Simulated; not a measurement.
The numbers below are computed, except where a source is named.
Species: Md. Configuration: [Rn] 5f12 7s2 7p1 (not the ground configuration).

Code: a radial shooting solver on a logarithmic mesh with Libxc functionals. Model: Dirac Kohn-Sham, PBE, spin-unpolarised, spherical densities, point nucleus; open shells fill j = l - 1/2 first.

Energy parts (Ry):
| part | energy |
|---|---|
| total | -71715.7156 |
| kinetic | 93774.3720 |
| electron-nucleus | -190668.0205 |
| Hartree | 26322.7390 |
| exchange-correlation | -1144.8060 |

Orbitals (lengths in bohr, moments of r in powers of bohr; r(90%) holds 90 % of the orbital's charge):
orbital  occ.  eigenvalue (Ry)  r(90%)
1s1/2       2        -10749.13  0.0221
2s1/2       2        -2082.728  0.0775
2p1/2       2        -2012.629  0.0665
2p3/2       4        -1559.135  0.0819
3s1/2       2        -541.0166   0.188
3p1/2       2        -509.4553   0.181
3p3/2       4        -402.4057   0.209
3d3/2       4        -354.9477   0.186
3d5/2       6        -334.5938   0.194
4s1/2       2        -145.2732   0.393
4p1/2       2        -130.7316   0.393
4p3/2       4        -101.5391   0.448
4d3/2       4        -79.22606   0.449
4d5/2       6        -74.08707   0.464
4f5/2       6        -44.68517   0.456
4f7/2       8        -43.24909   0.463
5s1/2       2        -33.85403   0.783
5p1/2       2        -27.84621   0.813
5p3/2       4        -20.21949   0.929
5d3/2       4        -11.58564    1.03
5d5/2       6        -10.46246    1.08
6s1/2       2         -4.99968    1.73
6p1/2       2         -3.19062    1.95
6p3/2       4         -1.98443    2.36
5f5/2       6         -0.97903    1.64
5f7/2       6         -0.81379    1.70
7s1/2       2         -0.43636    5.07
7p1/2       1         -0.17425    6.90
7p3/2       0         -0.10389    8.60

The highest occupied level is 7p1/2 at -2.371 eV. The density falls to 0.001 e/bohr^3 at r = 5.27 bohr.

The calculation behind this took 0.32 s of wall time on one thread (processor not recorded).
